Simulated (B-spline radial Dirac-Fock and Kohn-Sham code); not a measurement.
## Scattering functions of Ir²⁶⁺

System: the Ir²⁶⁺ ion, configuration 1s2 2s2 2p6 3s2 3p6 3d10 4s2 4p6 4d10 4f5.

Level of theory: Dirac-Fock orbitals of the configuration average with a finite nucleus; an atomic code on a B-spline grid. f₀ is the Fourier transform of the spherical electron density, S the Waller-Hartree incoherent function, and s = sin θ/λ. The electron scattering factor follows from the Mott-Bethe formula f_e = 0.023934 Å⁻¹·(Z − f₀)/s².

```
s (Å⁻¹)      f₀       S  f_e (Å)
      0  51.000   0.000        –
   0.04  50.934   0.051  389.915
   0.05  50.897   0.079  249.900
   0.06  50.852   0.114  173.843
   0.08  50.737   0.201   98.216
    0.1  50.590   0.313   63.211
   0.12  50.411   0.449   44.194
   0.16  49.960   0.791   25.281
    0.2  49.389   1.219   16.521
   0.25  48.518   1.866   10.907
   0.31  47.263   2.783    7.406
   0.39  45.285   4.196    4.991
   0.48  42.741   5.959    3.559
   0.61  38.718   8.646    2.462
   0.76  33.985  11.712    1.782
   0.96  28.230  15.489    1.267
    1.2  22.843  19.493    0.900
    1.5  18.475  23.829    0.623
   1.88  15.324  28.364    0.418
   2.36  12.616  32.651    0.277
   2.96   9.635  36.384    0.184
   3.71   6.903  39.639    0.122
   4.66   5.192  42.531    0.079
```

f₀ starts at the number of electrons, 51, and has fallen to half at s ≈ 1.08 Å⁻¹. The sum of ⟨r²⟩ over the electrons is 5.604 bohr². For an ion f_e diverges as s goes to zero, because of the net charge.

Values without a named source are computed, but for edge energies of neutral atoms, which are taken from tables.
